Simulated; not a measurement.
Species: the protactinium ion Pa+. Configuration: [Hg] 5f2 6p5.5 7s2 6d0.5 (fractional occupations, a model configuration). Method: scalar-relativistic Kohn-Sham, exchange-only B88, spin-polarised, spherical densities, point nucleus; open shells are filled with parallel spins first (spin-orbit coupling, left out, can overturn this in heavy ions); computed with a radial shooting solver on a logarithmic mesh with Libxc functionals.

X-ray form factor f0, the Fourier transform of the density (f0(0) = 90):

| sin(theta)/lambda (1/angstrom) | f0 (electrons) |
|---|---|
| 0.05 | 88.478 |
| 0.1 | 84.794 |
| 0.15 | 80.400 |
| 0.2 | 76.016 |
| 0.25 | 71.812 |
| 0.3 | 67.847 |
| 0.4 | 60.783 |
| 0.5 | 54.809 |
| 0.6 | 49.666 |
| 0.8 | 41.273 |
| 1 | 34.881 |
| 1.25 | 28.712 |
| 1.5 | 23.830 |
| 2 | 17.323 |

The calculation behind this needed 0.54 s on one thread (processor not recorded).
